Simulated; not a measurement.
Db+, configuration [Rn] 5f14 6d2 7s2.

All-electron calculation, non-relativistic Kohn-Sham, LB94 model potential, spin-polarised, spherical densities, point nucleus; open shells are filled with parallel spins first (spin-orbit coupling, left out, can overturn this in heavy ions); relativity is left out, which matters for an element this heavy. Program: a radial shooting solver on a logarithmic mesh with Libxc functionals.

Energy parts (eV):
kinetic: 957375.14
electron-nucleus: -2269451.55
Hartree: 370879.51
(The LB94 potential has no energy functional, so no total or exchange-correlation energy is given.)

Orbitals (lengths in bohr, moments of r in powers of bohr):
orbital	occ.	eigenvalue (eV)	<r^4>	<r^2>
1s up	1	-132466.1	1.917e-07	0.0002761
1s down	1	-132466.1	1.917e-07	0.0002761
2s up	1	-23626.84	0.00002932	0.004195
2s down	1	-23626.81	0.00002932	0.004195
2p up	3	-22971.03	0.00001802	0.003068
2p down	3	-22971.01	0.00001802	0.003068
3s up	1	-6235.320	0.0009035	0.02476
3s down	1	-6235.307	0.0009035	0.02476
3p up	3	-5902.202	0.0007726	0.02243
3p down	3	-5902.184	0.0007726	0.02243
3d up	5	-5277.055	0.0004790	0.01675
3d down	5	-5277.018	0.0004790	0.01675
4s up	1	-1700.969	0.01585	0.1063
4s down	1	-1700.947	0.01585	0.1063
4p up	3	-1539.140	0.01583	0.1052
4p down	3	-1539.114	0.01583	0.1052
4d up	5	-1234.907	0.01531	0.1010
4d down	5	-1234.876	0.01531	0.1010
4f up	7	-807.6002	0.01303	0.08803
4f down	7	-807.5712	0.01303	0.08803
5s up	1	-392.7481	0.2462	0.4208
5s down	1	-392.6498	0.2464	0.4210
5p up	3	-324.9501	0.2843	0.4485
5p down	3	-324.8645	0.2846	0.4487
5d up	5	-203.1908	0.4060	0.5237
5d down	5	-203.1449	0.4070	0.5242
5f up	7	-53.8328	1.249	0.8349
5f down	7	-53.9035	1.249	0.8361
6s up	1	-68.3496	5.988	2.044
6s down	1	-68.6043	5.895	2.032
6p up	3	-48.3124	9.386	2.521
6p down	3	-48.4658	9.104	2.491
6d up	2	-19.2161	38.93	4.846
6d down	0	-18.8936	36.07	4.662
7s up	1	-14.8870	227.0	12.50
7s down	1	-13.9629	247.2	12.94

The highest occupied level is 7s down at -13.963 eV. The configuration is held as typed, so some empty levels lie below it. The spin density at the nucleus is 0.0687 e/bohr^3 (1s 0.0165, 2s -0.1201, 3s 0.0286, 4s 0.1612, 5s 0.1439, 6s -0.7662, 7s 0.6048). Summed over all electrons, <r^2> = 78.18 bohr^2, which gives a Langevin (diamagnetic) susceptibility term of -61.9 x 10^-6 cm^3/mol.

The run behind this took 4.1 s of wall time on one thread (processor not recorded).
